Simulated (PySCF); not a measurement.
Species: 2-bromo-1,1,1,2-tetrafluoroethane, C₂HBrF₄.
Atom-mapped SMILES: `[F:1][C@H:2]([Br:3])[C:4]([F:5])([F:6])[F:7]`

Lines to be assigned: C 1s: 295.50 (area 1), 299.06 (area 1) eV; F 1s: 694.10 (area 1), 694.69 (area 3) eV.

Level of theory: PySCF 2.14.0, delta-SCF UKS SCAN, pcX-2 on the ionised atom, pcseg-1 elsewhere, spin-free X2C. Isolated species at its PBE0-D3(BJ)/def2-SVP geometry, gas phase.

Q: Assign the C 1s lines to atoms.

A: 295.50 eV: C2 (sp3 C–F carbon); 299.06 eV: C4 (CF3 carbon). Lowest listed C 1s: C2, bonded to F, Br, C and H. Highest, 3.56 eV above it: C4, bonded to 3 F and C.

Q: Order the fluorine atoms by F 1s binding energy.

A: 694.10 eV: F1 (alkyl fluorine); 694.69 eV: F5/F6/F7 (fluorine of a CF3 group). Lowest listed F 1s: F1, bonded to C. Highest, 0.59 eV above it: F5/F6/F7, bonded to C. Summing the Pauling electronegativity differences to the bonded atoms, each weighted by its formal bond order, gives -1.43 for the lowest site and -1.43 for the highest; the sum is the same at every site.

Bonded neighbours of each site: F1: C; C2: F, Br, C and H; C4: 3 F and C; F5/F6/F7: C.

Q: Which photon wavelength matches the C 1s of C4 threshold?

A: λ = hc/E = 12398.42 eV Å / 299.06 eV = 41.458 Å.

One atom of each set of topologically equivalent atoms was ionised and stands for the set; in this conformer not all members are related by symmetry, and their own values weren't computed. No level of bromine is listed.

Time: 32 s wall. Hardware: Arm Neoverse N1, one thread (shared host).

Conformer computed: `[F:1][C@H:2]([Br:3])[C:4]([F:5])([F:6])[F:7]`: F1–C2–C4–F5 61°.
